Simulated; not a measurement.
A set of 12 reactions (ligand exchange), with CCSD(T)/CBS values in kJ/mol:

| reaction | ΔE |
| --- | --- |
| `[SiH3][GeH3]` + `BC[SiH2]S` → `BC[SiH2]S[SiH3]` + GeH₄ | -45.4 |
| `BC(B)[SiH3]` + `CCCO` → `CCCO[SiH3]` + `BCB` | -56.6 |
| `[F][SnH]([F])[O][SiH3]` + `[NH2][GeH2][OH]` → `[OH][GeH2][NH][SiH3]` + `[OH][SnH]([F])[F]` | 36.8 |
| `[CH3][AlH][SiH2][SnH3]` + NH₃ → `[NH2][SnH3]` + `[CH3][AlH][SiH3]` | 52.4 |
| `F[Si](F)(Cl)I` + HCl → `F[Si](F)(Cl)Cl` + HI | -18.6 |
| `C=[C]([AlH2])[SiH2]S` + `C[SiH2]N` → `C[SiH2][NH][AlH2]` + `C=C[SiH2]S` | -79.9 |
| `[SiH3][SiH]1CO1` + `[SiH3]S` → `[SiH3]S[SiH]1CO1` + SiH₄ | -72.4 |
| `COC(N)[SiH3]` + `B[SiH2]CS` → `B[SiH2]CS[SiH3]` + `COCN` | -84.7 |
| `[SiH3][O][Mg][Cl]` + `C=C(S)Cl` → `C=C(Cl)S[SiH3]` + `[OH][Mg][Cl]` | 65.7 |
| `C=C[SiH2]N[SiH3]` + `BN` → `BN[SiH2]C=C` + `N[SiH3]` | 17.8 |
| `[BH2][Ga]([BH2])[F]` + `B1N[SiH2]1` → `BN1B[SiH2]1` + `[BH2][GaH][F]` | -102.0 |
| `BC/C(C)=C\F` + H₂S → `BS` + `CC(C)=CF` | -96.1 |

Isolated molecules relaxed with PBE0-D4/def2-TZVP; ΔE leaves out vibrations. CBS: MP2 limit from def2 TZ/QZ plus the TZ coupled-cluster correction, frozen cores. This one scheme is used for every species. DFT in def2-TZVPP. B3LYP here is the variant with VWN-RPA as its local correlation; programs differ in this. Elements past krypton have def2 core potentials. For Ga, Ge, I, Mg, Sn outer-core shells are correlated without core-valence functions, which leaves a few kJ/mol of doubt a bond. Scalar relativity is left out up to krypton. Each species was taken in one conformer, which may not be the lowest. Close contacts that the SMILES don't draw, and that count in the energies: S···Al 2.57 Å in `C=[C]([AlH2])[SiH2]S`.

**Question.** Give the mean, mean absolute and largest difference (level minus CCSD(T)/CBS, kJ/mol) for: PBE0-D4, B3LYP-D4, ωB97X-V, ωB97M-V, B2PLYP, PBE, PBE0, B3LYP, HF/def2-TZVPP, MP2/def2-TZVPP, SCS-MP2/def2-TZVPP, HF/def2-QZVPP, MP2/def2-QZVPP, CCSD/CBS(def2). (Best estimate.)

**Answer.** The calculation gave: 
| level | mean | mean absolute | largest |
| --- | --- | --- | --- |
| PBE0-D4 | 2.0 | 5.5 | 14.3 |
| B3LYP-D4 | -1.9 | 3.1 | -8.1 |
| ωB97X-V | -1.2 | 2.6 | -6.0 |
| ωB97M-V | -1.4 | 3.1 | -5.9 |
| B2PLYP | -2.4 | 4.8 | -10.0 |
| PBE | 3.6 | 7.2 | 15.2 |
| PBE0 | 2.3 | 5.1 | 10.6 |
| B3LYP | -1.4 | 7.3 | 16.5 |
| HF/def2-TZVPP | -7.5 | 15.5 | -37.1 |
| MP2/def2-TZVPP | -2.7 | 3.7 | -9.4 |
| SCS-MP2/def2-TZVPP | -3.5 | 4.4 | -9.9 |
| HF/def2-QZVPP | -7.4 | 16.1 | -38.2 |
| MP2/def2-QZVPP | -2.2 | 3.8 | -10.3 |
| CCSD/CBS(def2) | -0.5 | 2.3 | -5.6 |

The largest T1 diagnostic in the set is 0.015, for `[SiH3][SiH]1CO1` (customary mark 0.02).

CCSD(T)/CBS is a level of theory with its own doubt, and the functionals carry their triple-zeta basis error, so these figures describe this set and don't rank the functionals.

Wall times of runs on species here (2 to 15 atoms): PBE0-D4/def2-TZVPP single point (48 runs), 0.2 to 6 s each on 2 to 4 threads; B97M-V/def2-TZVPP single point (37 runs), 0.55 to 18 s each on 2 to 4 threads; wB97M-V/def2-TZVPP single point (48 runs), 0.7 to 23 s each on 2 to 4 threads; CCSD(T)/def2-QZVPP single point (13 runs), 0.95 to 49 s each on 2 to 4 threads, plus one NVIDIA H100 GPU for 3 of the runs; MP2/def2-QZVPP single point (35 runs), 5.5 to 49 s each on 2 to 4 threads; PBE0-D4/def2-TZVP vibrational analysis (37 runs), 1.5 s to 5 min each on 2 to 4 threads, plus one NVIDIA H100 GPU for one of the runs. They ran on various AMD EPYC, Arm Neoverse and Intel Xeon processors (where recorded). Some hosts and some GPUs were shared, and the program was a development build.
